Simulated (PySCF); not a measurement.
Spectrum to structure. Method used: TDDFT CAM-B3LYP/def2-SVPD, vertical, gas phase, core orbitals frozen in the response in PySCF. Geometries: GFN2-xTB, one conformer each.

```csv
state,ν̃ (cm⁻¹),f,"main configurations (H = HOMO, L = LUMO)"
S1,48970,0.0001,H→L (90%)
S2,53160,0.080,"H→L+1 (54%), H-1→L (37%)"
S3,56700,0.0014,"H-2→L+6 (34%), H-2→L+3 (30%)"
S4,57030,0.125,"H→L+3 (46%), H-1→L (24%), H→L+1 (10%)"
S5,57040,0.014,H→L+2 (74%)
S6,58470,0.036,"H→L+3 (32%), H→L+1 (29%), H-1→L (21%)"
S7,60800,0.011,"H-2→L (71%), H-2→L+2 (16%)"
S8,60920,0.0041,"H→L+4 (48%), H-1→L+1 (47%)"
```

Triplets computed (Tamm–Dancoff): 5.95, 6.22, 6.29 eV.

Task: Which candidate is it?
A. `CC(=O)Oc1ccco1`
B. `c1ccc(C(O)=O)o1`
C. `CN1CCN(C)C1=O`
D. `N(C)(c1occc1)C`
E. `C=Cc1ccco1`

Result: C. Its S1, at 6.07 eV, is the highest among the candidates; the nearest of the others has S1 at 5.63 eV. S1 is HOMO→LUMO (90%). Löwdin shares by element: HOMO nitrogen 61%, carbon 9% or more (atoms not listed hold the other 30%); LUMO carbon 47% or more (atoms not listed hold the other 53%). At the same level the other candidates give, for their lowest levels:
- `CC(=O)Oc1ccco1`: 5.63 eV (f 0.314); 5.83 eV (f 0.001); 6.28 eV (f 0.000); 6.56 eV (f 0.027); 6.85 eV (f 0.024); T1 3.89 eV; HOMO -7.77, LUMO 0.66 eV
- `C=Cc1ccco1`: 4.99 eV (f 0.468); 6.06 eV (f 0.010); 6.43 eV (f 0.002); 6.65 eV (f 0.006); 6.85 eV (f 0.013); T1 2.96 eV; HOMO -7.33, LUMO 0.15 eV
- `CN(C)c1ccco1`: 5.06 eV (f 0.082); 5.52 eV (f 0.195); 5.92 eV (f 0.025); 6.07 eV (f 0.011); 6.45 eV (f 0.017); T1 3.71 eV; HOMO -6.50, LUMO 1.27 eV
- `O=C(O)c1ccco1`: 5.33 eV (f 0.002); 5.33 eV (f 0.369); 6.47 eV (f 0.019); 6.89 eV (f 0.003); 7.38 eV (f 0.028); T1 3.41 eV; HOMO -8.50, LUMO -0.40 eV

Time and hardware: 5 timed runs behind this (TDDFT CAM-B3LYP/def2-SVPD; inputs of 12 to 18 atoms) took 23 to 58 s of wall time each (median 46 s), on one thread (processor not recorded).
